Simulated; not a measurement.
All-electron atom: neutral flerovium in [Xe] 4f(5/2: 6, 7/2: 8) 5d10 5f14 6s2 6p6 6d10 7s2 7p2 (a chosen configuration; the ground configuration is not known). Method: Dirac Kohn-Sham, PBE, spin-unpolarised, spherical densities, finite nucleus; open shells fill j = l - 1/2 first; Fermi nuclear charge, rms radius 6.1 fm (estimated from 0.836 A^(1/3) + 0.57 fm); computed with a radial shooting solver on a logarithmic mesh with Libxc functionals.

Normalised radial functions P(r) = r R(r) (large component), r in bohr:

```
   r/bohr * 7s1/2, o 7p3/2 (the largest magnitude, 0.782, reaches the edge; | marks zero, & curves that meet)
 0.000616                             o *
0.0008552                             o *
 0.001197                             o *
 0.001661                             o *
 0.002325                             o  *
 0.003227                             o  *
 0.004516                             o *
 0.006268                             |o*
 0.008772                             *o
  0.01218                            *|o
  0.01704                          *  | o
  0.02365                         *   | o
   0.0331                          *  |o
  0.04595                             o*
   0.0643                           o |    *
  0.08926                           o |   *
   0.1249                           * o
   0.1734                      *      |  o
   0.2426                             * o
   0.3368                           o |        *
   0.4713                         o   | *
   0.6595                *            | o
   0.9156                     *       |      o
    1.281                             |  o          *
    1.779                      o      |                          *
    2.489              o              |                      *
    3.455            o                |           *
    4.835              o              |   *
    6.711                    o        |*
    9.391                         o   *
    13.04                            o*
```

7s1/2: eigenvalue -13.188 eV, 6 radial nodes at r = 0.00968, 0.0431, 0.113, 0.243, 0.492, 1.04 bohr, <r> = 2.21 bohr, 90 % of the charge inside 3.23 bohr. 7p3/2 (empty): eigenvalue -1.405 eV, 5 radial nodes at r = 0.0474, 0.131, 0.290, 0.606, 1.41 bohr, <r> = 4.42 bohr, 90 % of the charge inside 6.97 bohr.

Cost: the run behind this took 0.21 s of wall time on one thread (processor not recorded).
